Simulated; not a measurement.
Reaction (formal exchange of groups at the Al–O bond): `[CH3][Al]([CH3])[OH]` + `BC` → `B[CH2][Al]([CH3])[CH3]` + H₂O

Isolated molecules relaxed with PBE0-D4/def2-TZVP; ΔE leaves out vibrations. CBS: MP2 limit from def2 TZ/QZ plus the TZ coupled-cluster correction, frozen cores. This one scheme is used for every species. Functionals use def2-TZVPP. Each species was taken in one conformer, which may not be the lowest.

```json
{"level": "PBE-D4", "ΔE (eV)": "0.94"}
{"level": "PBE0", "ΔE (eV)": "1.02"}
```

(1) What does CCSD(T)/CBS give? (An estimate is asked.)

Largest T1 diagnostic among the species: 0.011.

## Answers

(1) The calculation gave: +1.04 eV. The listed levels differ from it by -0.10, -0.02 eV.

The D4 term adds −0.08 eV with B3LYP and −0.05 eV with PBE0; it sums over pairs of atoms, weighted by their polarisabilities, and B3LYP, whose exchange is more repulsive, gets the larger term. In def2-TZVPP, CCSD(T) changes the Hartree–Fock value by −0.29 eV (the triples alone add −0.05 eV) and MP2 changes it by −0.29 eV.

B3LYP here is the variant with VWN-RPA as its local correlation; programs differ in this.

CCSD(T)/CBS has its own doubt, a few kJ/mol and more with outer-core shells, so smaller differences from it don't rank the levels.

Wall times of runs on species here (3 to 15 atoms): PBE-D4/def2-TZVPP single point (4 runs), 0.25 to 5.5 s each; CCSD(T)/def2-TZVPP single point (4 runs), 0.3 s to 16 min each. They ran on 2 to 4 threads of Arm Neoverse V1 (where recorded). Some hosts were shared, so the times are rough. The program was a development build.
